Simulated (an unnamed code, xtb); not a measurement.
**Ranking isomers of CH4BLiSi**

3 gas-phase structures of CH4BLiSi, found in a search over its isomers (lower ones may exist). Each was relaxed with GFN2-xTB:

A. `[Li][Si]BC`, a triplet
B. a singlet given by its coordinates
C. a singlet given by its coordinates

C (Å):

```xyz
8

C     0.0366   -0.4663    1.9760
B     0.6929    0.2304    0.8357
Li   -1.5250   -1.7593    3.5384
Si    0.6286   -0.6670    3.6791
H     1.9525   -0.0001    3.7881
H    -0.9590   -0.9399    1.7863
H     1.7439    0.7467    0.9838
H     0.1826    0.2832   -0.2315
```

Close contacts (Å): C1–B2 1.49, C1–Li3 2.56, C1–Si4 1.81, Li3–Si4 2.42, C1–H6 1.12, B2–H7 1.18, B2–H8 1.18, Li3–H6 2.02, Si4–H5 1.49.

B (Å):

```yaml
atoms:
  - { symbol: C, position_ang: [0.6626, -0.6419, 1.6935] }
  - { symbol: B, position_ang: [0.4801, 0.7449, 2.4070] }
  - { symbol: Li, position_ang: [-0.6407, -2.7908, 1.6939] }
  - { symbol: Si, position_ang: [-0.9492, -0.6704, 2.8031] }
  - { symbol: H, position_ang: [1.1701, 0.9868, 3.3427] }
  - { symbol: H, position_ang: [0.0705, 1.6549, 1.7635] }
  - { symbol: H, position_ang: [1.4656, -1.3126, 2.0213] }
  - { symbol: H, position_ang: [0.4866, -0.7170, 0.6142] }
```

Close contacts (Å): C1–B2 1.57, C1–Li3 2.51, C1–Si4 1.96, B2–Si4 2.05, Li3–Si4 2.41, C1–H7 1.10, C1–H8 1.10, B2–H5 1.19, B2–H6 1.19.

**Question.** Estimate their order in r2SCAN-D4/def2-SVP energy at these geometries, lowest first.

**Answer.** Calculated order at r2SCAN-D4/def2-SVP: C (0.0), B (6.7), A (7.1) kcal/mol. Less than 1 kcal/mol parts B and A, so the order within that pair means little.

Energies above the lowest of each column, in kcal/mol (a dash: not run or not comparable):

| structure | GFN2-xTB | HF/STO-3G | r2SCAN-D4/def2-SVP |
| --- | --- | --- | --- |
| C | 0.0 | 20.1 | 0.0 |
| B | 3.3 | 9.7 | 6.7 |
| A | – | 0.0 | 7.1 |

r2SCAN-D4/def2-SVP puts C lowest; HF/STO-3G picks A. Some further structures that were screened fall inside this span and aren't listed. Flexible structures stand in one conformer each, not always the lowest. No reliable frequencies are at hand for these structures. GFN2-xTB has no spin polarisation and isn't compared across spin states. Open shells are spin-unrestricted.

Programs: unnamed code, xtb 6.7.1 (Pople sets with spherical d functions).

Wall time of the runs with 8 atoms in the input: unnamed code (7 runs), 0.16 s to 1.7 min each. They ran on one thread of Arm Neoverse V1. The hosts were shared with other jobs. The unnamed code was a development build.
